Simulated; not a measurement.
Task: Coulomb parameter of the 3d shell of neutral cobalt in the model configuration [Ar] 3d7.5 4s1.5, as a second difference U = [E(n + 0.5) + E(n - 0.5) - 2 E(n)] / (0.5)^2 with all orbitals relaxed. "Bare": the charge of the atom changes with n. "Screened": the 4s shell takes up the change at fixed total charge, which measures U(3d,3d) + U(4s,4s) - 2 U(3d,4s). Method: scalar-relativistic Kohn-Sham, PBEsol, spin-unpolarised, spherical densities, finite nucleus; Fermi nuclear charge, rms radius 3.7875 fm; computed with a radial shooting solver on a logarithmic mesh with Libxc functionals. Estimate both.

Result: U(bare) = 11.520 eV, U(screened by 4s) = 2.862 eV, against the Slater integral F0(3d,3d) = 23.108 eV with frozen orbitals. The step up makes a negative ion, whose loosely bound charge lowers the bare value.

Timing: 5 timed runs behind this took 0.08 to 0.32 s of wall time each (median 0.08 s), on one thread (processor not recorded).
